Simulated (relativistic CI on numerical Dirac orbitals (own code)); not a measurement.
Line list: Forbidden lines, Rf43+

Computed by Dirac-Coulomb-Breit CI, KLI orbitals optimised for each configuration, QED by a radiative potential, unscaled Slater integrals (own radial code, finite nucleus).

Configuration list (outside the closed core [Kr]): 4d¹⁰4f¹⁴5s, 4d¹⁰4f¹⁴5p, 4d¹⁰4f¹⁴5d, 4d¹⁰4f¹³5s², 4d¹⁰4f¹⁴5f, 4d¹⁰4f¹⁴5g, 4d¹⁰4f¹³5s5p, 4d¹⁰4f¹⁴6s, 4d¹⁰4f¹³5s5d, 4d⁹4f¹⁴5s², 4d¹⁰4f¹⁴6p, 4d¹⁰4f¹³5s5f, 4d¹⁰4f¹⁴6d, 4d⁹4f¹⁴5s5p, 4d¹⁰4f¹³5s6s, 4d¹⁰4f¹⁴6f, 4d¹⁰4f¹³5s5g. Double excitations out of closed p, d and f shells are left out; levels of such configurations are missing from the list, as are those of other unlisted configurations, and high levels can miss mixing partners.

```csv
λ vac (nm),Lower,Upper,Type,A (s⁻¹),gf,Branching (%)
2.2123,4d¹⁰4f¹⁴5s ²S1/2 [1],4d¹⁰4f¹³5s5p ²D3/2 [17],E2,3.33e+08,9.77e-05,86.6
4.0705,4d¹⁰4f¹⁴5s ²S1/2 [1],4d¹⁰4f¹³5s² ²F°7/2 [4],E3,4.48e+02,8.91e-10,100.0
7.2942,4d¹⁰4f¹³5s5p ⁴D7/2 [6],4d¹⁰4f¹³5s5p ⁴G11/2 [16],E2,4.26e+06,4.07e-05,15.1
7.3693,4d¹⁰4f¹³5s5p ⁴G5/2 [11],4d¹⁰4f¹³5s5p ⁴D1/2 [24],E2,4.85e+06,7.90e-06,17.2
7.5392,4d¹⁰4f¹³5s5p ²D5/2 [9],4d¹⁰4f¹³5s5p ²D3/2 [17],M1,2.00e+07,6.82e-05,5.2
7.6093,4d¹⁰4f¹³5s5p ²G9/2 [7],4d¹⁰4f¹³5s5p ⁴G11/2 [16],E2,2.10e+06,2.18e-05,7.5
7.6093,4d¹⁰4f¹³5s5p ²G9/2 [7],4d¹⁰4f¹³5s5p ⁴G11/2 [16],M1,1.99e+07,2.08e-04,70.9
7.6137,4d¹⁰4f¹³5s5p ²G7/2 [8],4d¹⁰4f¹³5s5p ⁴G11/2 [16],E2,1.78e+06,1.86e-05,6.3
7.7109,4d¹⁰4f¹³5s5p ²D5/2 [13],4d¹⁰4f¹³5s5p ⁴D1/2 [24],E2,2.82e+06,5.03e-06,10.0
7.7369,4d¹⁰4f¹³5s5p ⁴F3/2 [14],4d¹⁰4f¹³5s5p ⁴D1/2 [24],M1,1.94e+07,3.49e-05,69.0
50.807,4d¹⁰4f¹³5s² ²F°7/2 [4],4d¹⁰4f¹³5s² ²F°5/2 [5],M1,1.17e+05,2.71e-05,99.4
```

Terms are leading LS components. Brackets give the number of a level in order of energy, since labels repeat. The list gives strong lines, with weight on those to low levels. Levels whose partners in the same complex of configurations lie outside the list can be far off, and so can their lines. Rates are taken at the computed energies, electric ones in the length gauge.

At this charge energies of transitions that change n are usually good to better than 1 %, and those within a shell (Δn = 0) to a few per cent.

Problem. From the table, what is the radiative lifetime of 4d¹⁰4f¹³5s5p ⁴G11/2?

Solution. The listed rates from this level add up to about 2.81e+07 s⁻¹, 100 % of its decay; with all channels τ = 3.56e-08 s.

LS names give the leading component of a level, which can be under half, so a name can repeat, a term be missing and a line seem to break the LS rules.

Run time: the calculation behind this took 1.3 s (wall time) on one thread of Arm Neoverse V1. The host was shared, so the time is rough.
